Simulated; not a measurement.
Species: Lv XXVI. Configuration: [Hg] 5f(5/2: 6, 7/2: 5) (not the ground configuration). Method: Dirac Kohn-Sham, PBE, spin-unpolarised, spherical densities, finite nucleus; Fermi nuclear charge, rms radius 6.12 fm (estimated from 0.836 A^(1/3) + 0.57 fm); computed with a radial shooting solver on a logarithmic mesh with Libxc functionals.

Normalised radial functions P(r) = r R(r) (large component), r in bohr:

r	5p1/2	5d5/2
0.0005693	0.0864	0.0000
0.0006522	0.0952	0.0000
0.0007472	0.1047	0.0000
0.0008561	0.1150	0.0000
0.0009808	0.1263	0.0001
0.001124	0.1387	0.0001
0.001298	0.1532	0.0001
0.001487	0.1684	0.0002
0.001703	0.1850	0.0002
0.001952	0.2035	0.0004
0.002236	0.2238	0.0005
0.002562	0.2463	0.0008
0.002935	0.2710	0.0011
0.003362	0.2980	0.0016
0.003852	0.3276	0.0024
0.004413	0.3595	0.0034
0.005056	0.3936	0.0050
0.005793	0.4294	0.0072
0.006637	0.4663	0.0103
0.007604	0.5029	0.0146
0.008711	0.5377	0.0208
0.009981	0.5681	0.0293
0.01153	0.5921	0.0418
0.01321	0.6027	0.0580
0.01513	0.5967	0.0797
0.01733	0.5685	0.1085
0.01986	0.5124	0.1458
0.02275	0.4231	0.1932
0.02607	0.2972	0.2517
0.02986	0.1343	0.3217
0.03421	-0.0605	0.4020
0.0392	-0.2752	0.4890
0.04491	-0.4892	0.5760
0.05145	-0.6734	0.6524
0.05895	-0.7919	0.7035
0.06753	-0.8077	0.7111
0.07737	-0.6913	0.6563
0.08864	-0.4325	0.5233
0.1024	-0.0263	0.2906
0.1173	0.4199	-0.0049
0.1344	0.8307	-0.3407
0.154	1.0942	-0.6614
0.1764	1.1117	-0.8962
0.2021	0.8336	-0.9732
0.2315	0.2877	-0.8422
0.2652	-0.4160	-0.4952
0.3039	-1.1119	0.0202
0.3482	-1.6317	0.6058
0.3989	-1.8629	1.1364
0.457	-1.7866	1.4974
0.5236	-1.4769	1.6224
0.5998	-1.0610	1.5147
0.6872	-0.6621	1.2387
0.7873	-0.3563	0.8900
0.9093	-0.1552	0.5414
1.042	-0.0590	0.2915
1.193	-0.0183	0.1336
1.367	-0.0046	0.0510
1.567	-0.0009	0.0158
1.795	-0.0001	0.0039
2.056	0.0000	0.0007
2.356	0.0000	0.0001

5p1/2: eigenvalue -1379.3 eV, 3 radial nodes at r = 0.0329, 0.103, 0.245 bohr, <r> = 0.423 bohr, 90 % of the charge inside 0.599 bohr. 5d5/2: eigenvalue -882.98 eV, 2 radial nodes at r = 0.117, 0.302 bohr, <r> = 0.546 bohr, 90 % of the charge inside 0.779 bohr.

Run time: the calculation behind this took 0.23 s of wall time on one thread (processor not recorded).
